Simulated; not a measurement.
`C=C=C(C)F` + `CC[NH][AlH2]` → `CC[N](C)[AlH2]` + `C=C=CF` at 298.15 K and 1 bar (substitution at a C–C bond).

Program: an electronic-structure code. Geometries: PBE0-D4/def2-TZVP. ΔE: electronic, gas phase. CCSD(T)/CBS is the MP2 limit (def2-TZVPP, def2-QZVPP) plus CCSD(T) − MP2 in def2-TZVPP, frozen cores. One conformer a species, not always the lowest.

```csv
species,CCSD(T)/CBS energy (Eh),H − E (kJ/mol),S (J/(mol·K))
`C=C=C(C)F`,-254.93710,218.8,309.0
`CC[NH][AlH2]`,-377.65408,272.0,323.7
`CC[N](C)[AlH2]`,-416.90182,349.0,347.1
`C=C=CF`,-215.66729,141.5,277.2
```

H − E and S are ideal-gas, rigid-rotor, harmonic terms from PBE0-D4/def2-TZVP, for one conformer and one mirror image of each species. 1 Eh = 2625.50 kJ/mol, R = 8.31446 J/(mol·K).

Task: By hand: ΔE, ΔH, ΔS and ΔG.

Result: ΔE = (-416.90182) + (-215.66729) − (-254.93710) − (-377.65408) = 0.02207 Eh = 57.9 kJ/mol. Δ(H − E) = 349.0 + 141.5 − 218.8 − 272.0 = -0.3, so ΔH = 57.6 kJ/mol. ΔS = 347.1 + 277.2 − 309.0 − 323.7 = -8.4 J/(mol·K). ΔG = 57.6 − 298.15 × (-8.4)/1000 = 60.1 kJ/mol.

Task: By hand: the equilibrium constant, and the temperature at which ΔG would vanish if ΔH and ΔS stayed fixed.

Result: log₁₀ K = −ΔG/(RT ln 10) = -10.5. ΔH and −TΔS have one sign here, so there is no such temperature.

The number of gas molecules stays the same, so ΔS is small and ΔH decides. A doubt of 5 kJ/mol in ΔE shifts log₁₀ K by 0.9 here. Other conformers and mirror images would add mixing entropy, several J/(mol·K) or more a flexible species. These are equilibria of isolated gas molecules and say nothing of rates. Largest T1 diagnostic: 0.013 (customary marks: 0.02 for closed shells, 0.045 for open ones).

ΔS is within the doubt of such terms, so its sign, and with it that verdict, could turn.

Wall-clock times of runs on species here (7 to 15 atoms): PBE0-D4/def2-TZVPP single point (4 runs), 1.8 to 4.5 s each; MP2/def2-QZVPP single point (4 runs), 13 to 47 s each; PBE0-D4/def2-TZVP relaxation (4 runs), 18 to 50 s each; PBE0-D4/def2-TZVP vibrational analysis (4 runs), 62 s to 3.7 min each; CCSD(T)/def2-TZVPP single point (4 runs), 34 s to 10 min each. They ran on 2 to 4 threads of Arm Neoverse V1 (where recorded). Some hosts were shared with other jobs. The program was a development build.
